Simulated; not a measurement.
Gas-phase electronic energies from the program, PBE0-D4/def2-TZVP geometries. CCSD(T)/CBS adds triple-zeta CCSD(T) − MP2 to the extrapolated MP2 energy (def2 sets, frozen cores). This one scheme is used for every species. Double bonds are as drawn, so ΔE can hold a change between cis and trans. DFT in def2-TZVPP. Each species was taken in one conformer, which may not be the lowest.

Consider the cleavage of the Al–B bond: `C[BH][AlH2]` + `O/C=N/[SiH3]` → `[AlH2][O]/C=N\[SiH3]` + `BC`.

```
               species  r2SCAN energy (Eh)
         `C[BH][AlH2]`          -308.89119
        `O/C=N/[SiH3]`          -460.55282
`[AlH2][O]/C=N\[SiH3]`          -703.58886
                  `BC`           -65.91210
```

(1) Work out ΔE.

Largest T1 diagnostic among the species: 0.015.

Answers

(1) ΔE = (-703.58886) + (-65.91210) − (-308.89119) − (-460.55282) = -0.05695 Eh = -149.5 kJ/mol. CCSD(T)/CBS gives -154.0 kJ/mol.

From PBE to PBE0 (25 % exact exchange), in def2-TZVPP and without D4, ΔE moves by −5.1 kJ/mol. The D4 term adds −3.5 kJ/mol with B3LYP and −2.0 kJ/mol with PBE0; it sums over pairs of atoms, weighted by their polarisabilities, and B3LYP, whose exchange is more repulsive, gets the larger term.

B3LYP here is the variant with VWN-RPA as its local correlation; programs differ in this.

Wall times of runs on species here (7 to 11 atoms): PBE0-D4/def2-TZVPP single point (4 runs), 1 to 5.5 s each; CCSD(T)/def2-TZVPP single point (4 runs), 7 s to 3.8 min each. They ran on 2 to 4 threads of various AMD EPYC and Arm Neoverse processors (where recorded). Some hosts were shared, and the program was a development build.
